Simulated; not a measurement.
Reactions of GeH6SSi (`[SiH3][GeH2][SH]`).

Isolated molecules relaxed with PBE0-D4/def2-TZVP; ΔE leaves out vibrations. CCSD(T)/CBS adds triple-zeta CCSD(T) − MP2 to the extrapolated MP2 energy (def2 sets, frozen cores). This one scheme is used for every species. Functionals use def2-TZVPP. Elements past krypton have def2 core potentials. For Cd, Ga, Ge outer-core shells are correlated without core-valence functions, which leaves a few kJ/mol of doubt a bond. Scalar relativity is left out up to krypton. One conformer a species, not always the lowest.

```csv
reaction,r2SCAN-D4 (kJ/mol),ωB97M-V (kJ/mol),CCSD/CBS(def2) (kJ/mol)
`[SiH3][GeH2][SH]` + `C[O][Al]([OH])[OH]` → `C[O][Al]([OH])[O][SiH3]` + `[SH][GeH3]`,-86,-91,-92
`[SiH3][GeH2][SH]` + H₂ → `[SiH3][GeH3]` + H₂S,26,22,19
`[SiH3][GeH2][SH]` + `OPS` → `OP([SiH3])S` + `[SH][GeH3]`,7,7,12
`[SiH3][GeH2][SH]` + `C#CN` → `N[SiH2][GeH2][SH]` + acetylene,-86,-93,-102
`[SiH3][GeH2][SH]` + `C#CO` → `C#C[O][GeH2][SiH3]` + H₂S,5,4,6
`[SiH3][GeH2][SH]` + `BNC` → `BN(C)[SiH3]` + `[SH][GeH3]`,-10,-18,-17
`[SiH3][GeH2][SH]` + `[SiH3][GeH2][SiH2][SiH2][GeH3]` → `[SiH3][GeH2][SiH2][GeH2][SiH3]` + `S[SiH2][GeH3]`,-25,-27,-27
`[SiH3][GeH2][SH]` + `CC[SiH](Cl)OC` → `CC[SiH](Cl)O[SiH3]` + `[CH3][GeH2][SH]`,-167,-173,-179
`[SiH3][GeH2][SH]` + `C[SiH2][GaH2]` → `C[SiH2][GeH2][SH]` + `[SiH3][GaH2]`,-8,-8,-7
`[SiH3][GeH2][SH]` + `[OH][Cd][OH]` → `[OH][Cd][O][SiH3]` + `[SH][GeH3]`,-84,-91,-90
```

Question: Give the CCSD(T)/CBS values in the same order. (Best estimate.)

Answer: the program gave: -89, 24, 10, -102, 5, -17, -27, -177, -7, -87 kJ/mol.

Largest T1 diagnostic: 0.017, for `[OH][Cd][OH]`.

Wall times of runs on species here (2 to 17 atoms): PBE0-D4/def2-TZVPP single point (27 runs), 0.05 to 38 s each on 2 to 4 threads, plus one NVIDIA H100 GPU for 5 of the runs; PBE0-D4/def2-TZVP vibrational analysis (23 runs), 0.15 s to 5.3 min each on 2 to 4 threads, plus one NVIDIA H100 GPU for 2 of the runs. They ran on various AMD EPYC, Arm Neoverse and Intel Xeon processors (where recorded). Some hosts and some GPUs were shared, so the times are rough. The program was a development build.
